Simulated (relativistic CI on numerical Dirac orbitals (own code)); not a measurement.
# Cf XXVI: computed level list

Computed by Dirac-Coulomb-Breit CI, separate exchange-only KLI orbitals for each configuration, model QED, unscaled Slater integrals (own radial code, finite nucleus).

Configuration list (outside the closed core [Kr] 4d10 4f14): 5s2.5p6.5d5, 5s2.5p6.5d4.5f, 5s2.5p5.5d6, 5s2.5p6.5d4.6s, 5s2.5p6.5d4.5g, 5s.5p6.5d6, 5s2.5p5.5d5.5f, 5s2.5p6.5d4.6p, 5s2.5p6.5d3.5f.6s, 5s2.5p5.5d5.5g, 5s.5p6.5d5.5f, 5s2.5p6.5d3.6s.6p, 5s2.5p6.5d4.6d, 5s2.5p6.5d4.7s, 5s2.5p6.5d3.6s2, 5s2.5p6.5d2.5f.6s2, 5s2.5p6.5d2.5g.6s2, 5s2.5p5.5d3.5f.6s2, 5p6.5d7, 5p5.5d8, 5p5.5d7.5f. Double excitations out of closed p, d and f shells are left out; levels of such configurations are missing from the list, as are those of other unlisted configurations, and high levels can miss mixing partners. These lack a partner that the ground configuration has and come out too high: 5s2.5p5.5d5.5g.

The lowest level is 5s2.5p6.5d5 4P_5/2, with 26 % of that term; Hund's rules for 5s2.5p6.5d5 give 6S with J = 5/2, of which the calculation keeps J, while another term leads.

| No. | Configuration | Term | J | E (eV) | % | Landé g | jj configuration (%) |
| --- | --- | --- | --- | --- | --- | --- | --- |
| 1 | 5s2.5p6.5d5 | 4P | 5/2 | 0.000 | 26 | 1.316 | 5d5/2 (95) |
| 2 | 5s2.5p6.5d5 | 6S | 5/2 | 12.133 | 37 | 1.342 | 5d3/2^3 5d5/2^2 (91) |
| 3 | 5s2.5p6.5d5 | 4G | 7/2 | 15.319 | 34 | 1.168 | 5d3/2^3 5d5/2^2 (98) |
| 4 | 5s2.5p6.5d5 | 4D | 3/2 | 15.838 | 41 | 1.174 | 5d3/2^3 5d5/2^2 (98) |
| 5 | 5s2.5p6.5d5 | 2H | 11/2 | 15.849 | 42 | 1.110 | 5d3/2^3 5d5/2^2 (98) |
| 6 | 5s2.5p6.5d5 | 2G | 9/2 | 17.060 | 30 | 1.141 | 5d3/2^3 5d5/2^2 (96) |
| 7 | 5s2.5p6.5d5 | 2D | 5/2 | 18.022 | 30 | 1.136 | 5d3/2^3 5d5/2^2 (93) |
| 8 | 5s2.5p6.5d5 | 4P | 1/2 | 18.862 | 41 | 1.774 | 5d3/2^3 5d5/2^2 (90) |
| 9 | 5s2.5p6.5d5 | 2F | 7/2 | 19.182 | 39 | 1.077 | 5d3/2^3 5d5/2^2 (97) |
| 10 | 5s2.5p6.5d5 | 2D | 3/2 | 23.871 | 59 | 0.787 | 5d3/2^3 5d5/2^2 (88) |
| 11 | 5s2.5p6.5d5 | 6S | 5/2 | 27.486 | 32 | 1.302 | 5d3/2^2 5d5/2^3 (90) |
| 12 | 5s2.5p6.5d5 | 4D | 7/2 | 29.565 | 52 | 1.217 | 5d3/2^2 5d5/2^3 (98) |
| 13 | 5s2.5p6.5d5 | 2I | 11/2 | 29.832 | 50 | 1.093 | 5d3/2^2 5d5/2^3 (98) |
| 14 | 5s2.5p6.5d5 | 4G | 9/2 | 30.362 | 60 | 1.148 | 5d3/2^2 5d5/2^3 (96) |
| 15 | 5s2.5p6.5d5 | 4D | 1/2 | 31.357 | 76 | 0.498 | 5d3/2^2 5d5/2^3 (97) |
| 16 | 5s2.5p6.5d5 | 2I | 13/2 | 31.361 | 99 | 1.075 | 5d3/2^2 5d5/2^3 (99) |
| 17 | 5s2.5p6.5d5 | 2F | 5/2 | 32.233 | 42 | 1.017 | 5d3/2^2 5d5/2^3 (96) |
| 18 | 5s2.5p6.5d5 | 4P | 3/2 | 32.317 | 53 | 1.180 | 5d3/2^2 5d5/2^3 (97) |
| 19 | 5s2.5p6.5d5 | 2H | 9/2 | 34.057 | 51 | 1.112 | 5d3/2^2 5d5/2^3 (99) |
| 20 | 5s2.5p6.5d5 | 2G | 7/2 | 34.317 | 60 | 0.991 | 5d3/2^2 5d5/2^3 (99) |
| 21 | 5s2.5p6.5d5 | 4F | 5/2 | 35.026 | 64 | 1.053 | 5d3/2^2 5d5/2^3 (97) |
| 22 | 5s2.5p6.5d5 | 2D | 3/2 | 35.063 | 85 | 0.860 | 5d3/2^2 5d5/2^3 (88) |
| 23 | 5s2.5p6.5d5 | 4P | 1/2 | 36.781 | 44 | 1.790 | 5d3/2^2 5d5/2^3 (84) |
| 24 | 5s2.5p6.5d5 | 2G | 7/2 | 36.935 | 46 | 1.041 | 5d3/2^2 5d5/2^3 (95) |
| 25 | 5s2.5p6.5d5 | 2G | 9/2 | 38.937 | 77 | 1.105 | 5d3/2^2 5d5/2^3 (96) |
| 26 | 5s2.5p6.5d5 | 2P | 3/2 | 42.756 | 74 | 1.192 | 5d3/2^2 5d5/2^3 (96) |
| 27 | 5s2.5p6.5d5 | 2D | 5/2 | 43.774 | 72 | 1.223 | 5d3/2^2 5d5/2^3 (84) |
| 28 | 5s2.5p6.5d5 | 4P | 5/2 | 45.736 | 31 | 1.203 | 5d3/2 5d5/2^4 (88) |
| 29 | 5s2.5p6.5d5 | 2F | 7/2 | 47.932 | 29 | 1.192 | 5d3/2 5d5/2^4 (98) |
| 30 | 5s2.5p6.5d5 | 2H | 11/2 | 48.513 | 56 | 1.077 | 5d3/2 5d5/2^4 (98) |
| 31 | 5s2.5p6.5d5 | 2D | 3/2 | 48.853 | 31 | 0.992 | 5d3/2 5d5/2^4 (97) |
| 32 | 5s2.5p6.5d5 | 2G | 9/2 | 50.232 | 54 | 1.120 | 5d3/2 5d5/2^4 (96) |
| 33 | 5s2.5p6.5d5 | 2D | 5/2 | 51.543 | 61 | 1.114 | 5d3/2 5d5/2^4 (91) |
| 34 | 5s2.5p6.5d5 | 2G | 7/2 | 52.230 | 53 | 1.012 | 5d3/2 5d5/2^4 (96) |
| 35 | 5s2.5p6.5d5 | 2P | 1/2 | 54.275 | 52 | 1.264 | 5d3/2 5d5/2^4 (90) |
| 36 | 5s2.5p6.5d5 | 2D | 3/2 | 58.986 | 75 | 0.863 | 5d3/2 5d5/2^4 (94) |
| 37 | 5s2.5p6.5d5 | 2D | 5/2 | 66.308 | 41 | 1.160 | 5d5/2^5 (94) |
| 38 | 5s2.5p5.5d6 | 6F° | 11/2 | 132.203 | 41 | 1.310 | 5p3/2^3 5d5/2^2 (90) |
| 39 | 5s2.5p5.5d6 | 2D° | 5/2 | 134.412 | 29 | 1.293 | 5p3/2^3 5d5/2^2 (93) |
| 40 | 5s2.5p5.5d6 | 4D° | 7/2 | 134.576 | 37 | 1.302 | 5p3/2^3 5d5/2^2 (86) |
| 41 | 5s2.5p5.5d6 | 4F° | 9/2 | 135.542 | 40 | 1.291 | 5p3/2^3 5d5/2^2 (91) |
| 42 | 5s2.5p5.5d6 | 2P° | 1/2 | 138.161 | 39 | 1.199 | 5p3/2^3 5d5/2^2 (92) |
| 43 | 5s2.5p5.5d6 | 2D° | 5/2 | 140.212 | 11 | 1.168 | 5p3/2^3 5d5/2^2 (46) |
| 44 | 5s2.5p5.5d6 | 4D° | 7/2 | 141.392 | 32 | 1.235 | 5p3/2^3 5d5/2^2 (85) |
| 45 | 5s2.5p5.5d6 | 2P° | 3/2 | 142.414 | 22 | 1.570 | 5p3/2^3 5d5/2^2 (70) |

Energies count from the lowest computed level; ° marks odd parity. Filled j subshells are mostly left out of the jj labels.

The mean weight of the leading LS term, summed over parents, in these 45 levels is 48 %, and that of the leading jj configuration (from the same eigenvectors) 92 %, so jj coupling describes them better and the LS labels are nominal.

At this charge energies of transitions that change n are usually good to better than 1 %, and those within a shell (Δn = 0) to a few per cent. Terms inside the open d or f shell come out 10 to 20 % too wide with unscaled integrals.

LS names give the leading component of a level, which can be under half, so a name can repeat, a term be missing and a line seem to break the LS rules.

The run behind this took 15 s (wall time) on one thread of Intel Xeon Platinum 8488C (Sapphire Rapids). The host was shared with other jobs.
